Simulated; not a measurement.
Values are calculated unless marked as measured or tabulated.
Excited configurations of Fr2+: one electron is placed in a higher orbital outside [Hg] 6p4. The ground configuration is [Hg] 6p5. Level of theory: scalar-relativistic Kohn-Sham, PBE, spin-polarised, spherical densities, point nucleus; open shells are filled with parallel spins first (spin-orbit coupling, left out, can overturn this in heavy ions) (a radial shooting solver on a logarithmic mesh with Libxc functionals). Excitation = E - E(ground); binding = E(ion) - E, where the ion is the core of charge +3; n* = 3/sqrt(2 binding) in atomic units, and the quantum defect is n - n*.

outer orbital  excitation (eV)  binding (eV)     n*  quantum defect  eigenvalue (eV)  <r> (bohr)
5f                      18.645        12.468  3.134           1.866           -8.354       2.667
6d                      14.745        16.368  2.735           3.265          -13.013       3.153
6f                      23.863         7.250  4.110           1.890           -5.933       6.726
7s                      14.335        16.778  2.702           4.298          -14.208       3.886
7p                      18.422        12.690  3.106           3.894          -10.746       4.814
7d                      22.586         8.526  3.790           3.210           -7.221       6.640
7f                      26.229         4.884  5.007           1.993           -4.089       11.09

The Delta-SCF ionisation energy is 31.113 eV (NIST Atomic Spectra Database: 34 eV, semi-empirical). Self-interaction in the functional shifts the binding energies and quantum defects, so they are the method's values and not measured ones. Open shells are spherical and high-spin; term and fine-structure splittings are not resolved. Spin-orbit splitting is averaged out at the scalar-relativistic level.

Timing: 9 timed runs behind this took 0.26 to 0.34 s of wall time each (median 0.27 s), on one thread (processor not recorded).
